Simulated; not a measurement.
Basis-set extrapolation for C2H7BOSi, SMILES `BOC(=C)[SiH3]` (PBE0-D4/def2-TZVP geometry, frozen core). Multiplicity 1, RHF reference.

```tsv
	def2-TZVPP	def2-QZVPP
HF	-468.371393	-468.388950
MP2 correlation	-0.783737	-0.838752
CCSD(T) correlation	-0.867642	not run
```

Energies in hartree. Use E(X) = E(∞) + A·exp(−7.88·√X) for Hartree–Fock and E(X) = E(∞) + B·X^(−2.97) for correlation, with X = 3 and 4, and add CCSD(T) minus MP2 of the smaller set to the MP2 limit.

Q: What is the CCSD(T) energy at the basis-set limit?

A: HF limit: -468.388950 + (-0.017557) × 0.13774 = -468.39137. MP2 limit: -0.838752 + (-0.055015) × 0.74074 = -0.87950. Higher-order term: -0.867642 − (-0.783737) = -0.08391. Total: -469.35478 hartree, 303.9 kJ/mol below CCSD(T)/def2-TZVPP.

Wall times of runs on this molecule (12 atoms): PBE0-D4/def2-TZVPP single point, 2.8 s; CCSD(T)/def2-TZVPP single point, 2 min. They ran on 4 threads of AMD EPYC 7B13. The hosts were shared, so the times are rough. The program was a development build.
